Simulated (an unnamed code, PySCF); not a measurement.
Gas-phase reaction 2 R1 + R2 → P1, each structure at its B3LYP-D3(BJ)/def2-TZVP stationary point, reached from a drawn start (curvature not checked).
R1: H2O (SMILES O), charge 0, multiplicity 1.
R2, CH2O3 (SMILES O=C(O)O) (charge 0, multiplicity 1):
```xyz
6

O      1.108    -0.620     0.044
C     -0.004     0.122    -0.011
O     -0.043     1.319    -0.119
O     -1.066    -0.688     0.074
H      1.855    -0.008    -0.020
H     -1.850    -0.124     0.032
```
P1, CH6O5 (SMILES O.O.O=C(O)O) (charge 0, multiplicity 1):
| atom | x (Å) | y (Å) | z (Å) |
|---|---|---|---|
| O | 0.4830 | -0.9168 | -0.7033 |
| C | -0.4699 | -0.3231 | -1.4013 |
| O | -0.6151 | 0.8708 | -1.5427 |
| O | -1.2864 | -1.2454 | -1.9375 |
| H | 1.0612 | -0.1893 | -0.3184 |
| H | -1.9546 | -0.7610 | -2.4419 |
| O | 0.0127 | -0.2556 | 2.2751 |
| H | -0.7992 | -0.1823 | 2.7864 |
| H | -0.1380 | -0.9503 | 1.6209 |
| O | 1.5844 | 1.1784 | 0.4451 |
| H | 1.0078 | 1.7664 | -0.0640 |
| H | 1.1142 | 1.0083 | 1.2814 |

P less R. No zero-point or thermal terms. One arrangement of each flexible species, with no search for the lowest. No counterpoise correction.

Frozen-core correlation throughout. CBS(a, b) extrapolates the correlation energy as X⁻³ and adds the Hartree–Fock energy of set b.

Codes used: unnamed code (Gaussian orbitals); PySCF for the D3/D4 terms. All values are computed, each at the level named.

Q: Predict the reaction energy from MP2/aug-cc-pVTZ.

A: -17.3 kcal/mol

Q: Estimate the reaction energy that CAM-B3LYP-D3(BJ)/def2-TZVPPD returns for this input.

A: -18.1 kcal/mol

Q: What reaction energy does MP2/CBS(aug-cc-pVTZ, aug-cc-pVQZ) + ΔCCSD(T)/aug-cc-pVDZ give?

A: -16.9 kcal/mol

The unnamed code is a first-principles code.
